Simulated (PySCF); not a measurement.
NMR parameters from quadrupole coupling constants

Species: C6H13As.
Z-matrix (Å and degrees, PBE0-D3(BJ)/def2-SVP geometry), rows numbered from 1:
```
C 
C   1  1.5251
C   2  1.5290  1  112.72
As  3  1.9854  2  113.71  1   -62.27
C   2  1.5143  1  110.74  3   123.62
C   5  1.4981  2  120.59  1   153.50
C   5  1.4987  2  120.36  1    82.34
H   1  1.1026  2  110.57  3   -61.40
H   1  1.1003  2  110.81  3   179.32
H   1  1.1010  2  112.05  3    58.55
H   2  1.1070  1  108.21  3  -119.40
H   3  1.0991  2  110.14  1   174.47
H   3  1.1035  2  109.78  1    56.59
H   4  1.5285  3   95.07  2   -72.19
H   4  1.5264  3   95.02  2  -164.72
H   5  1.0973  2  113.55  1   -61.84
H   6  1.0945  5  117.61  7   107.68
H   6  1.0930  5  118.64  7  -108.14
H   7  1.0944  5  117.48  6  -107.67
H   7  1.0929  5  118.80  6   108.13
```

Computed at PBE0/pcSseg-1 (PySCF, non-relativistic):

```
atom                  environment  nucleus  spin I  Q (b)  CQ = χzz (MHz)      η
 As4  arsenic bonded to C and 2 H     75As     3/2  0.314         -194.66  0.024
```

Q: Work back to Vxx, Vyy and Vzz; CQ/MHz = 234.96 (Q/b)(Vzz/au).

A: Vxx = −Vzz(1 − η)/2 and Vyy = −Vzz(1 + η)/2, in au:

```tsv
atom	Vxx (au)	Vyy (au)	Vzz (au)	Vzz (10²¹ V/m²)
As4	1.287	1.351	-2.638	-25.64
```

Q: Give the quadrupolar product PQ = |CQ|√(1 + η²/3), the quadrupolar frequency νQ = 3|CQ|/[2I(2I − 1)] and the Larmor frequency ν0 = |g| × 7.62259 MHz/T × B at 21.15 T, with g(75As) = 0.95965.

A: 
```json
{"atom": "As4", "PQ (MHz)": "194.7", "νQ (MHz)": "97.33", "ν0 (MHz)": "154.71", "νQ/ν0": "0.629"}
```

For As4: PQ = 194.7 × 1.0001, νQ = 194.7 × 0.5000, ν0 = 7.3150 MHz/T × 21.15 T.

For As4 νQ isn't small against ν0, so the high-field expansions of solid-state NMR fail there at this field.

Q: Quadrupolar 1/T1 and linewidth for τc = 10 ps (extreme narrowing, isotropic tumbling)?

A: 1/T1 = 1/T2 = (3π²/10)(2I + 3)/[I²(2I − 1)] × PQ² × τc; the width is 1/(πT2).

```json
{"site": "75As at As4", "spin factor (2I + 3)/[I²(2I − 1)]": "1.333", "1/T1 (s⁻¹)": "1.5e+06", "T1 (ms)": "0.000668", "linewidth (Hz)": "476000"}
```

The structure is a single PBE0-D3(BJ)/def2-SVP conformer in the gas phase; no vibrational or solvent corrections. The calculation is non-relativistic, for arsenic too. These gradients aren't converged with respect to the basis.

The run behind these numbers computed NMR shieldings as well. Time: 38 s wall; peak memory 1.1 GiB. Hardware: Arm Neoverse V2, one thread, shared host.
